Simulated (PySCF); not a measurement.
From computed data to an observable: oscillator strength and radiative lifetime

In(H)2(F)(SH2) (FH₄InS), SMILES S.[InH2][F] (of its parts, which are bonded in the computed structure), neutral, multiplicity 1.

Geometry optimised at B3LYP-D3(BJ)/def2-SVP. The geometry has at least one imaginary mode, so it is a saddle point at that level. The def2 effective core potentials stand for the cores of In; spin–orbit coupling is left out.

TDDFT-CAM-B3LYP/def2-SVPD (PySCF 2.14.0) puts the first singlet state with f over 0.02 at 6.93 eV (vertical), with the transition dipole (-0.042, -1.152, 0.000) in atomic units.

Problem. Find the oscillator strength, the wavelength and the radiative lifetime that this transition would have in vacuum if emission retraced absorption.

Solution. 
|μ|² = 1.3289 au, so |μ| = 2.93 D. ΔE = 6.93/27.211 = 0.2547 hartree. f = (2/3) ΔE |μ|² = 0.226 (the program prints 0.226).
λ = 1239.84/6.93 = 179 nm; ν = 55894 cm⁻¹.
Einstein's coefficient A = 0.6670 ν² f s⁻¹ (ν in cm⁻¹) = 4.7e8 s⁻¹, so τ = 1/A = 2.1 ns. This state is S3; the lower singlets have f = 0.000, 0.000. The figure is the radiative limit of this one transition; relaxation, internal conversion, crossing to triplets and a medium change what is measured.
